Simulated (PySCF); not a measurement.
**`CC#C[Si-]([SiH3])Cl`, [C$_{3}$H$_{6}$ClSi$_{2}$]-, charge -1**

Geometry:
```json
{"atom": "C1", "x (Å)": "2.748", "y (Å)": "-0.582", "z (Å)": "-0.017"}
{"atom": "C2", "x (Å)": "1.468", "y (Å)": "-0.020", "z (Å)": "0.380"}
{"atom": "C3", "x (Å)": "0.380", "y (Å)": "0.449", "z (Å)": "0.698"}
{"atom": "Si4", "x (Å)": "-1.248", "y (Å)": "1.072", "z (Å)": "1.421"}
{"atom": "Si5", "x (Å)": "-2.525", "y (Å)": "-0.164", "z (Å)": "-0.164"}
{"atom": "Cl6", "x (Å)": "-1.473", "y (Å)": "2.968", "z (Å)": "0.265"}
{"atom": "H7", "x (Å)": "3.487", "y (Å)": "-0.577", "z (Å)": "0.806"}
{"atom": "H8", "x (Å)": "3.194", "y (Å)": "-0.021", "z (Å)": "-0.857"}
{"atom": "H9", "x (Å)": "2.644", "y (Å)": "-1.629", "z (Å)": "-0.352"}
{"atom": "H10", "x (Å)": "-3.991", "y (Å)": "0.212", "z (Å)": "-0.147"}
{"atom": "H11", "x (Å)": "-2.140", "y (Å)": "-0.054", "z (Å)": "-1.621"}
{"atom": "H12", "x (Å)": "-2.544", "y (Å)": "-1.656", "z (Å)": "0.107"}
```

Total charge -1.

Method used: quadratic response PBE0/def2-SVPD first hyperpolarisability, Taylor convention, gas phase in PySCF. Geometry: PBE0-D3(BJ)/def2-SVP.

For a gas-phase anion, states above the detachment energy (about 1.1 eV, taken as minus the energy of the highest occupied orbital) lie in the continuum and depend on the basis.

(1) Give β for the processes computed.

(2) Which lowest excitations and polarisabilities go with it?

## Answers

(1) In au, Taylor convention; the vector part is βᵢ = ⅓ Σⱼ (βᵢⱼⱼ + βⱼᵢⱼ + βⱼⱼᵢ):
| process | λ (nm) | β vector norm | β HRS | depolarisation ratio |
| --- | --- | --- | --- | --- |
| static β(0;0,0) | ∞ | 834.1 | 424.7 | 3.07 |
| second harmonic β(−2ω;ω,ω) | 1907 | 929.9 | 477.1 | 3.02 |
| Pockels β(−ω;ω,0) | 1907 | 864.0 | – | – |
| second harmonic β(−2ω;ω,ω) | 1064 | 1229.4 | 641.5 | 2.92 |
| Pockels β(−ω;ω,0) | 1064 | 937.4 | – | – |

(2) S1 3.40 eV (f = 0.017); S2 3.83 eV (f = 0.003); S3 4.32 eV (f = 0.228); isotropic α 140.3 au static, 141.2 au at 1907 nm, 143.5 au at 1064 nm, 144.3 au at 953.5 nm, 155.3 au at 532 nm.

The PySCF run behind this (12 atoms in its input) needed 19 s of wall time on one thread of Arm Neoverse V1, with a peak memory of 0.66 GiB. The host was shared with other jobs, which can slow a run.
